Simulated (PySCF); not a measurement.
Heteronuclear NMR

Bonds (- single, = double, # triple, : aromatic): C1-Si2, Si2-C3, Si2-N4, N4:N5, N5:C6, C6:C7, C7-Si8, C7:N9, N9:N4. C1 carries H10, H11, H12; Si2 carries H13; C3 carries H14, H15, H16; C6 carries H17; Si8 carries H18, H19, H20.

PySCF 2.14 calculation with PBE0/pcSseg-1 with gauge-including orbitals and geometry from GFN2-xTB; fast rotation and ring inversion assumed for equivalent nuclei, gas phase, non-relativistic, single conformer.

Question: Predict the ²⁹Si NMR data.

Answer: 
```json
{"atoms": "Si2", "environment": "silicon bonded to 2 C, N, H", "σ (ppm)": "350.9", "δ (ppm)": "-8.5"}
{"atoms": "Si8", "environment": "silicon bonded to C, 3 H", "σ (ppm)": "434.4", "δ (ppm)": "-77.1"}
```

Shieldings were converted by a linear fit to measured shifts: ²⁹Si: δ = 279.94 − 0.822σ (rms 8.9 ppm, 72 shifts, 25.8 ppm with the 6 outliers that the fit left out vs TMS, solution or neat liquid). A few per cent of atoms miss by over 2 rms, more outside the fitted compound classes.

On a 300 MHz spectrometer ²⁹Si resonates near 59.6 MHz, so 1 ppm is 59.6 Hz.

Question: Where does ¹⁵N resonate?

Answer: 
```csv
atoms,environment,σ (ppm),δ (ppm)
N9,pyridine-type nitrogen of an azole,-127.1,-31.0
N5,pyridine-type nitrogen of an azole,-107.7,-48.8
N4,pyrrole-type ring nitrogen,-28.0,-122.3
```

Shieldings were converted by a linear fit to measured shifts: ¹⁵N (scatter 6.3 ppm rms vs CH3NO2, solution or neat liquid). Occasional misses reach two or three times the rms, and more in compound classes unlike the fitted ones.

On a 400 MHz spectrometer ¹⁵N resonates near 40.5 MHz, so 1 ppm is 40.5 Hz.

The PBE0/pcSseg-1 NMR shielding run behind this (20 atoms in its input) took 2 min of wall time on one thread (processor not recorded).
